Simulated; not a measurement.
Reactions of CH7AlFNSi, SMILES `C[N]([SiH3])[AlH][F]`.

Isolated molecules relaxed with PBE0-D4/def2-TZVP; ΔE leaves out vibrations. CBS: MP2 limit from def2 TZ/QZ plus the TZ coupled-cluster correction, frozen cores. This one scheme is used for every species. def2 core potentials past Kr. For In outer-core shells are correlated without core-valence functions, which leaves a few kJ/mol of doubt a bond. Each species was taken in one conformer, which may not be the lowest. Close contacts that the SMILES don't draw, and that count in the energies: Al···F 2.01 Å in `FC[SiH2][NH][AlH2]`.

**Question.** Order these by ΔE at CCSD(T)/CBS, lowest first. (An estimate is asked.)
A. `C[N]([SiH3])[AlH][F]` + `BBO` → `[BH2][AlH][N](C)[SiH3]` + `OBF`
B. `C[N]([SiH3])[AlH][F]` + `C=C([SiH3])OC` → `C=C([SiH3])[O][AlH][F]` + `CN(C)[SiH3]`
C. `C[N]([SiH3])[AlH][F]` + `C[SiH2]O[SiH3]` → `[F][AlH][O][SiH3]` + `C[SiH2]N(C)[SiH3]`
D. `C[N]([SiH3])[AlH][F]` + `[CH3][In]([OH])[F]` → `[CH3][In]([F])[O][SiH3]` + `C[NH][AlH][F]`
E. `C[N]([SiH3])[AlH][F]` + CH₃NH₂ → `C[NH][AlH][F]` + `CN[SiH3]`
F. `C[N]([SiH3])[AlH][F]` → `FC[SiH2][NH][AlH2]`
G. `C[N]([SiH3])[AlH][F]` + `[NH2][AlH2]` → `[AlH2][NH][SiH3]` + `C[NH][AlH][F]`

**Answer.** D (-13.7 kcal/mol), B (-9.6 kcal/mol), C (-2.7 kcal/mol), G (-0.6 kcal/mol), E (+1.4 kcal/mol), A (+10.7 kcal/mol), F (+45.7 kcal/mol).

Largest T1 diagnostic: 0.016, for `[CH3][In]([OH])[F]`.

Wall-clock times of runs on species here: PBE0-D4/def2-TZVP vibrational analysis (13 runs), 25 s to 6.1 min each. They ran on 2 to 4 threads of various AMD EPYC, Arm Neoverse and Intel Xeon processors (where recorded), plus one NVIDIA H100 GPU for 2 of the runs. Some shared hosts and GPUs; development build.
